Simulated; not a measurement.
The numbers below are computed, except where a source is named.
Species: Md+. Configuration: [Rn] 5f13 7s1. Level of theory: scalar-relativistic Kohn-Sham, LDA (Slater exchange, VWN5 correlation), spin-polarised, spherical densities, finite nucleus; open shells are filled with parallel spins first (spin-orbit coupling, left out, can overturn this in heavy ions); Fermi nuclear charge, rms radius 5.89 fm (estimated from 0.836 A^(1/3) + 0.57 fm) (a radial shooting solver on a logarithmic mesh with Libxc functionals).

Local quantities along the radius. ELF = 1/(1 + alpha^2) is the electron localisation function; alpha = (tau - tau_W)/tau_unif compares the Pauli kinetic energy density with that of the uniform gas (summed over spins); r v_xc is r times the local exchange-correlation potential of spin up (hartree bohr); -r V(r) is the screened charge that the Kohn-Sham potential of spin up presents (atomic units). tau is taken from the large components.

r (bohr)	ELF	alpha	r v_xc	-r V(r)
0.0009338	1.000	0.01882	-0.1341	100.3
0.001286	0.999	0.02317	-0.1684	100.0
0.001771	0.999	0.03001	-0.2095	99.64
0.002439	0.998	0.04156	-0.2573	99.13
0.003332	0.996	0.06205	-0.3091	98.46
0.004588	0.989	0.1043	-0.3646	97.54
0.006319	0.961	0.2003	-0.4175	96.33
0.008701	0.840	0.4365	-0.4621	94.75
0.01189	0.533	0.9364	-0.4986	92.77
0.01637	0.336	1.406	-0.5504	90.16
0.02254	0.484	1.032	-0.6499	86.87
0.03105	0.722	0.6198	-0.7791	82.76
0.04241	0.695	0.6625	-0.8691	77.88
0.05841	0.392	1.244	-0.9124	71.92
0.08044	0.470	1.061	-1.038	64.97
0.1108	0.700	0.6546	-1.203	57.12
0.1513	0.425	1.163	-1.212	48.86
0.2084	0.462	1.080	-1.324	40.03
0.287	0.709	0.6399	-1.487	31.39
0.3952	0.362	1.329	-1.337	23.67
0.54	0.495	1.009	-1.362	17.07
0.7436	0.602	0.8137	-1.443	11.29
1.024	0.452	1.101	-1.355	7.018
1.41	0.509	0.9821	-1.244	4.310
1.927	0.393	1.242	-1.051	2.844
2.653	0.158	2.310	-0.8306	2.099
3.654	0.270	1.643	-0.6798	1.753
5.032	0.636	0.7566	-0.5028	1.514
6.874	0.634	0.7592	-0.2811	1.282
9.466	0.157	2.320	-0.1009	1.101

On this mesh the ELF has minima near r = 0.016, 0.069, 0.18, 0.46, 1.0, 2.7 bohr, which separate the shells, and maxima near 0.036 (0.75), 0.11 (0.70), 0.29 (0.71), 0.63 (0.63), 1.4 (0.51), 5.9 (0.69).

Cost: the calculation behind this took 0.46 s (wall time) on one thread (processor not recorded).
